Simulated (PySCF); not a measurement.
GaH6NO2, neutral, multiplicity 1. Atoms are numbered in the order given.

```xyz
10

Ga    -0.3042    -0.1342     0.2747
H     -1.4621    -1.1224     0.6495
O      1.3918    -0.3150     0.9429
H      1.4309    -0.5885     1.8697
O     -0.7314     1.5873    -0.1565
H     -0.0797     2.2075     0.2022
N      0.3793    -0.6388    -1.6596
H     -0.0397    -1.4321    -2.1489
H      1.3808    -0.8156    -1.5336
H      0.2620     0.2047    -2.2281
```
Charge 0, spin multiplicity 1.

The structure is a stationary point at TPSSh-D3(BJ)/def2-SVP. The structure was generated by enumeration; whether it is a known compound was not checked. One conformer was computed; it need not be the lowest.

These are PBE/pcSseg-1 run with PySCF values and carry that method's errors.

GIAO shieldings, no solvent; atoms listed in one row are averaged. δ = σ(ref) − σ: ¹H against TMS (σ = 31.49 ppm); ¹⁷O against H2O (σ = 334.3 ppm); ¹⁵N against NH3 (σ = 267.0 ppm), references at their B3LYP-D3(BJ)/def2-TZVP geometries, non-relativistic.

```
nucleus        atoms  count  δ (ppm)
-------  -----------  -----  -------
¹H                H2      1     5.20
¹H       H8, H9, H10      3     2.22
¹H                H4      1     0.90
¹H                H6      1     0.71
¹⁷O               O5      1     50.0
¹⁷O               O3      1     48.2
¹⁵N               N7      1     50.1
```
